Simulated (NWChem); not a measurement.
```tsv
	SMILES	formula	geometry optimised at
A	C#CB(F)F	C2HBF2	PBE0/def2-SVP
B	[Be]([NH2])[CH3]	CH5BeN	PBE0/def2-SVP
C	[Cl][Sn][I]	SnICl, singlet	PBE0/def2-SVP
D	[I][PbH]	PbHI, singlet	PBE-D3(BJ)/def2-SVP
```

**Question.** Rank by dipole moment, lowest first, as NWChem gives it at TPSS/def2-TZVP; def2 core potentials past Kr. Flexible species stand in one conformer each, which need not be the lowest.

**Answer.** B (1.14 D), A (1.85 D), C (2.85 D), D (3.48 D)
